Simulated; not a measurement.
Sg100+, configuration [He] 2s2 2p2.

All-electron calculation, Dirac Kohn-Sham, BLYP, spin-unpolarised, spherical densities, point nucleus; open shells are shared between the two j in proportion to 2j + 1. Program: a radial shooting solver on a logarithmic mesh with Libxc functionals.

Energy parts (hartree):
| part | energy |
|---|---|
| total | -20071.1653 |
| kinetic | 31289.2899 |
| electron-nucleus | -51803.4544 |
| Hartree | 604.3186 |
| exchange-correlation | -161.3194 |

Orbitals (lengths in bohr, moments of r in powers of bohr; <r^-3> diverges for s and p1/2):
orbital      occ.  eigenvalue (hartree)      <r>       <r^4>  <r^-3>  <1/r>  small-component weight
1s1/2           2             -6633.022  0.01078   8.548e-08       -  166.2                1.81e-01
2s1/2           2             -1677.584  0.04336   9.627e-06       -  44.82                4.60e-02
2p1/2    0.666667             -1655.096  0.03407   5.085e-06       -  44.45                4.58e-02
2p3/2     1.33333             -1339.632  0.04573  0.00001250   65090  27.84                3.67e-02
3s1/2           0             -695.6971   0.1072   0.0002681       -  17.34                1.86e-02
3p1/2           0             -688.2035  0.09820   0.0002070       -  17.26                1.86e-02
3p3/2           0             -597.7620   0.1163   0.0003812   21030  12.37                1.58e-02

The highest occupied level is 2p3/2 at -36453 eV. Summed over all electrons, <r^2> = 0.009324 bohr^2, which gives a Langevin (diamagnetic) susceptibility term of -0.00738 x 10^-6 cm^3/mol.

The calculation behind this took 0.05 s on one thread (processor not recorded).
